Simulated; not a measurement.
Exchange energies: the exact (Fock) value of the Kohn-Sham orbitals and density-functional approximations, in hartree. Species: Cl13+ [He] 2s2; Tl+ [Hg]; Al3+ [Ne]; Cd [Kr] 4d10 5s2; Eu [Xe] 4f7 6s2. Calculated with a radial shooting solver on a logarithmic mesh with Libxc functionals: non-relativistic Kohn-Sham, exchange-only PBE, spin-polarised, spherical densities, point nucleus. Every spin shell is full or empty, so the densities are truly spherical. Functionals are evaluated on that one density, not self-consistently.

| functional | Cl13+ | Tl+ | Al3+ | Cd | Eu |
|---|---|---|---|---|---|
| exact | -13.3203 | -351.816 | -17.3929 | -148.722 | -230.241 |
| LDA | -11.658 | -338.56 | -15.894 | -141.45 | -220.58 |
| B88 | -13.307 | -352.08 | -17.391 | -148.82 | -230.69 |
| PBE | -13.200 | -350.66 | -17.284 | -148.15 | -229.70 |
| PBEsol | -12.637 | -345.57 | -16.742 | -145.37 | -225.89 |
| revPBE | -13.355 | -350.95 | -17.377 | -148.36 | -229.95 |
| RPBE | -13.397 | -351.07 | -17.403 | -148.44 | -230.05 |
| PW86 | -13.422 | -350.48 | -17.482 | -148.54 | -229.93 |
| AM05 | -12.005 | -339.24 | -16.110 | -141.95 | -221.17 |
| EV93 | -13.906 | -350.04 | -17.668 | -148.38 | -229.61 |
| APBE | -13.406 | -352.71 | -17.491 | -149.26 | -231.24 |
| SCAN | -13.263 | -352.03 | -17.454 | -149.03 | -230.74 |
| TASK | -12.877 | -345.47 | -16.962 | -145.38 | -225.65 |
| MVS | -13.220 | -352.10 | -17.375 | -148.86 | -230.59 |

Cost: 5 timed runs behind this took 0.11 to 0.59 s of wall time each (median 0.4 s), on one thread (processor not recorded).
